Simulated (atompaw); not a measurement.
# How hard is this lithium PAW (atompaw) potential?

| Quantity | Value |
| --- | --- |
| Element | lithium |
| Generator | atompaw 4.2.0.5 |
| Type | PAW |
| Functional | PBE |
| Relativity | scalar-relativistic |
| Frozen core | none |
| Valence charge | 3 |
| Reference configuration | 1s2 2s0.5 2p0 (charge +0.5) |
| Partial waves | 1s (bound): rc 0.55 bohr; 2s (bound): rc 3.00 bohr; 2p (bound, empty): rc 3.00 bohr; 2p channel at 0.5 Ry: rc 3.00 bohr; 3d channel at 0.1 Ry: rc 3.00 bohr; 3d channel at 1.3 Ry: rc 3.00 bohr |
| Local potential | troulliermartins scheme with l = 3 at 0.5 Ry, radius 2.05 bohr |
| Core correction | none |
| Augmentation charge | sinc compensation charge, radius 2.35 bohr; PAW radius 3.00 bohr; waves and projectors: custom rrkj vanderbiltortho |

The pseudo-atom Hamiltonian at the reference potential is diagonalised in spherical Bessel functions j_l(qr) that vanish at 20 bohr, with q² up to the cutoff. All-electron valence levels (Ry): 1s -4.0982, 2s -0.3927, 2p -0.2458.

Q: How do the lowest levels (Ry) of each channel move with the cutoff, and are there ghosts?

A:

| cutoff (Ry) | s #1 | s #2 | p #1 | p #2 | d #1 | d #2 | f #1 | f #2 | Σ f·Δε (mRy) |
| --- | --- | --- | --- | --- | --- | --- | --- | --- | --- |
| 8 | -0.3927 | -0.0943 | -0.2458 | -0.0521 | -0.0466 | 0.0451 | 0.0264 | 0.1373 | 7410.9 |
| 15 | -1.6818 | -0.3927 | -0.2458 | -0.0521 | -0.0466 | 0.0451 | 0.0264 | 0.1373 | 4832.7 |
| 30 | -3.1469 | -0.3927 | -0.2458 | -0.0522 | -0.0466 | 0.0451 | 0.0264 | 0.1373 | 1902.4 |
| 45 | -3.6725 | -0.3927 | -0.2458 | -0.0522 | -0.0466 | 0.0451 | 0.0264 | 0.1373 | 851.4 |
| 70 | -3.9794 | -0.3927 | -0.2458 | -0.0522 | -0.0466 | 0.0451 | 0.0264 | 0.1373 | 237.4 |
| 100 | -4.0688 | -0.3927 | -0.2458 | -0.0522 | -0.0466 | 0.0451 | 0.0264 | 0.1373 | 58.6 |
| 160 | -4.0971 | -0.3927 | -0.2458 | -0.0522 | -0.0466 | 0.0451 | 0.0264 | 0.1373 | 2.1 |
| 230 | -4.0979 | -0.3927 | -0.2458 | -0.0522 | -0.0466 | 0.0451 | 0.0264 | 0.1373 | 0.4 |
| 400 | -4.0982 | -0.3927 | -0.2458 | -0.0522 | -0.0466 | 0.0451 | 0.0264 | 0.1373 | 0.0 |

Result: no extra level below or beside the all-electron valence levels (s, p, d, f tested); 10 mRy is reached at 140 Ry and 1 mRy at 180 Ry.

The atompaw run behind this took 0.45 s of wall time on one thread (processor not recorded).
